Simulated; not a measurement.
The gradient vanishes at this geometry of [LaH4]−.

```xyz
5

La     0.0000     0.0000     0.0000
H      2.3115     0.0000     0.0000
H      0.0000     2.3115     0.0000
H     -2.3115     0.0000     0.0000
H      0.0000    -2.3115     0.0000
```
Charge -1, spin multiplicity 1.

Minimum or saddle, according to PBE-D3(BJ)/def2-TZVPD with def2 ECPs, restricted?

Saddle of order 4, 704i, 450i, 299i, 299i cm⁻¹. Harmonic wavenumbers (cm⁻¹): 704i, 450i, 299i, 299i, 522, 953 (the lowest ones). The lowest imaginary mode moves mainly H2, H3, H4, H5. Stepping along it and relaxing lowers the energy by 169.2 kJ/mol: the bonds are kept, in a shape that is tetrahedral (that point against this one: H–La 2.23 against 2.31 Å; sorted bond angles differing by up to 71°), and the point group is then Td (minimum). The finite-difference Hessian keeps the D3 coordination weights fixed. Spin–orbit coupling is left out, which matters for heavy atoms.
